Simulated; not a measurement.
Species: No79+. Configuration: [Ar] 3d5. Method: Dirac Kohn-Sham, relativistic LDA (MacDonald-Vosko exchange, VWN5 correlation), spin-unpolarised, spherical densities, finite nucleus; open shells fill j = l - 1/2 first; Fermi nuclear charge, rms radius 5.9 fm (estimated from 0.836 A^(1/3) + 0.57 fm); computed with a radial shooting solver on a logarithmic mesh with Libxc functionals.

Spin-orbit splittings of the eigenvalues, e(l+1/2) - e(l-1/2), with zeta = 2 splitting/(2l+1) and mean radii in bohr:

2p: occ. 6; splitting (eV) 6433; zeta (eV) 4289; <r> j=l-1/2 0.03811; <r> j=l+1/2 0.04956
3p: occ. 6; splitting (eV) 1668; zeta (eV) 1112; <r> j=l-1/2 0.1127; <r> j=l+1/2 0.1310
3d: occ. 5; splitting (eV) 332.0; zeta (eV) 132.8; <r> j=l-1/2 0.1113; <r> j=l+1/2 0.1166
4p: occ. 0; splitting (eV) 633.1; zeta (eV) 422.1; <r> j=l-1/2 0.2277; <r> j=l+1/2 0.2526

The run behind this needed 0.06 s (wall time) on one thread (processor not recorded).
